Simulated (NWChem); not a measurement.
```
                SMILES   formula       geometry optimised at
-  -------------------  --------  --------------------------
A  [N](C)=[Zr]([F])[F]  CH3F2NZr               PBE0/def2-SVP
B       O=C/C=N/[SiH3]  C2H5NOSi  B3LYP/6-31G* (spherical d)
C          [SiH3][Te]S   SiH4TeS               PBE0/def2-SVP
D  [Cl][Bi]([Cl])[TeH]  BiHTeCl2               PBE0/def2-SVP
```

### Question
Rank by dipole moment, lowest first, as NWChem gives it at revPBE/def2-SVP; def2 core potentials past Kr. Flexible species stand in one conformer each, which need not be the lowest.

### Answer
C (1.18 D), B (1.88 D), A (3.07 D), D (3.55 D)
